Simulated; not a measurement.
Question: These are the eigenvalues of the occupied orbitals of an atom or ion with whole-number occupations (eV). All-electron calculation, scalar-relativistic Kohn-Sham, PBEsol, spin-polarised, spherical densities, point nucleus. Program: a radial shooting solver on a logarithmic mesh with Libxc functionals.

1s: -104209.8
2s: -19151.56
2p: -16130.74
3s: -4750.436
3p: -3902.278
3d: -3117.530
4s: -1165.080
4p: -887.6911
4d: -592.1007
4f: -272.5382
5s: -242.4390
5p: -159.5615
5d: -69.1821
6s: -35.0288
6p: -16.6039
7s: -3.3072

Which element is it, and in what charge state? The configuration may be excited. Open shells, if any, are filled with parallel spins first.

Answer: Z = 88, radium, charge 0: Ra in [Rn] 7s2. The list shows which subshells hold electrons but not how many an open one holds; the 1s level, -3829.6 hartree, gives Z - s = 87.5 by -(Z - s)^2/2, which with screening and relativity narrows Z to a few neighbours, and the depths of the outer levels then fix element, charge and occupations together.

Timing: the run behind this took 5.6 s of wall time on one thread (processor not recorded).
